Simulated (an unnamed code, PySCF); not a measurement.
C$_{3}$H$_{13}$BN$_{2}$Si (SMILES CB(C)N(C)[SiH2]N), singlet, geometry from GFN2-xTB, with bond 10-2 at 1.8 times its length. Base run: CASSCF(4,4)/STO-3G in PySCF.

PySCF was given this input:
```python
from pyscf import gto, scf, mcscf
import numpy

mol = gto.M(
    atom='''
Si    1.15567218   -0.89504404   -0.33993258
N     2.70614334   -0.14818898   -0.19062960
N    -0.02476055    0.27885322    0.19910697
C     0.46338406    1.49215566    0.84244317
B    -1.41165096    0.10859336    0.02915530
C    -1.98119358   -1.23731710   -0.59299304
C    -2.42575782    1.25906643    0.45335759
H     1.22246078   -2.04157103    0.57110228
H     0.81776969   -1.28673147   -1.71559820
H     3.01274886    1.38376121   -1.11355773
H     3.50742509   -0.75091424   -0.27515971
H    -0.12865781    1.71374330    1.73004750
H     0.39151324    2.34640219    0.16371559
H     1.50077110    1.37113061    1.14203793
H    -1.42290958   -2.11572629   -0.27873784
H    -3.02661014   -1.40040255   -0.33906045
H    -1.92504448   -1.20430045   -1.68040604
H    -2.48775248    1.33851101    1.53918190
H    -3.43542410    1.07722862    0.09230920
H    -2.11945215    2.23930604    0.09102701
''',
    basis='sto-3g',
    verbose=4,
)

mf = scf.RHF(mol)
mf.kernel()
mc = mcscf.CASSCF(mf, 4, 4)
mc.fix_spin_(ss=0.0)
mc.kernel()
occ = numpy.linalg.eigvalsh(mc.fcisolver.make_rdm1(mc.ci, mc.ncas, mc.nelecas))[::-1]
ss = mc.fcisolver.spin_square(mc.ci, mc.ncas, mc.nelecas)[0]
print('natural occupations', occ.round(4), ' <S^2>', round(ss, 4))
```

Programs used: unnamed code, PySCF; a row that names a program was run with it.

Variants of this job, named by their change:

| change | ΔE vs base (kcal/mol) | natural occupations | <S^2> of the state |
|---|---|---|---|
| base | 0.000 | 1.99 1.69 0.31 0.01 | 0.00 |
| active space = 4 electrons, 3 orbitals | 6.06 | 2.00 1.70 0.30 | 0.00 |
| code = unnamed | -3.40 | - | - |
| active space = 2 electrons, 4 orbitals | 6.29 | 1.69 0.31 0.00 0.00 | 0.00 |
| orbitals = fixed (CASCI) | 45.41 | 1.99 1.87 0.13 0.01 | 0.00 |
| solver = newton | 0.060 | 1.99 1.69 0.31 0.01 | 0.00 |
| code = unnamed; correction = SC-NEVPT2, all electrons | -196.6 | - | - |
| correction = SC-NEVPT2 | -195.0 | 1.99 1.69 0.31 0.01 | 0.00 |
| orbitals = fixed (CASCI); correction = SC-NEVPT2 | -185.6 | 1.99 1.87 0.13 0.01 | 0.00 |
| state_average = 2 states | 4.85 | - | - |
| active space = 2 electrons, 2 orbitals | 6.34 | 1.69 0.31 | 0.00 |

Active orbitals are taken around the Fermi level unless the row says otherwise; CASSCF can end in different local minima, and two programs can end on different orbitals. State-averaged rows give the lowest state.
